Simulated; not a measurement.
Species: Ac4+. Configuration: [Hg] 6p4 7s1 (not the ground configuration).

Calculated with a radial shooting solver on a logarithmic mesh with Libxc functionals: Dirac Kohn-Sham, AM05, spin-unpolarised, spherical densities, point nucleus; open shells are shared between the two j in proportion to 2j + 1.

Energy parts (eV):
part                       energy
total                  -701225.32
kinetic                 845614.55
electron-nucleus      -1795095.13
Hartree                 260133.79
exchange-correlation    -11878.53

Orbitals (lengths in bohr, moments of r in powers of bohr):
orbital     occ.  eigenvalue (eV)   <1/r>      <r>  small-component weight
1s1/2          2        -106857.0   116.0  0.01432                1.18e-01
2s1/2          2        -19739.80   29.10  0.05943                2.76e-02
2p1/2          2        -19014.15   29.00  0.04834                2.77e-02
2p3/2          4        -15766.54   21.92  0.05816                2.37e-02
3s1/2          2        -4951.278   10.61   0.1546                9.43e-03
3p1/2          2        -4622.379   10.51   0.1456                9.38e-03
3p3/2          4        -3880.866   8.645   0.1633                8.21e-03
3d3/2          4        -3354.329   8.550   0.1411                8.10e-03
3d5/2          6        -3201.312   8.162   0.1464                7.80e-03
4s1/2          2        -1259.443   4.540   0.3376                3.37e-03
4p1/2          2        -1113.083   4.428   0.3366                3.27e-03
4p3/2          4        -922.8766   3.783   0.3726                2.82e-03
4d3/2          4        -688.0673   3.600   0.3711                2.61e-03
4d5/2          6        -652.8088   3.463   0.3821                2.50e-03
4f5/2          6        -344.7933   3.181   0.3760                2.16e-03
4f7/2          8        -335.9090   3.130   0.3816                2.11e-03
5s1/2          2        -301.5518   1.987   0.7140                1.04e-03
5p1/2          2        -246.3788   1.873   0.7469                9.51e-04
5p3/2          4        -203.3891   1.637   0.8269                8.01e-04
5d3/2          4        -122.9962   1.410   0.9403                6.18e-04
5d5/2          6        -116.7352   1.360   0.9691                5.85e-04
6s1/2          2         -77.8397  0.8541    1.553                2.63e-04
6p1/2    1.33333         -61.5746  0.7668    1.713                2.17e-04
6p3/2    2.66667         -53.6175  0.6818    1.895                1.81e-04
7s1/2          1         -30.1335  0.4079    3.176                7.73e-05

The highest occupied level is 7s1/2 at -30.134 eV. The density falls to 0.001 e/bohr^3 at r = 4.21 bohr. Summed over all electrons, <r^2> = 53.11 bohr^2, which gives a Langevin (diamagnetic) susceptibility term of -42.1 x 10^-6 cm^3/mol.

The calculation behind this took 0.33 s of wall time on one thread (processor not recorded).
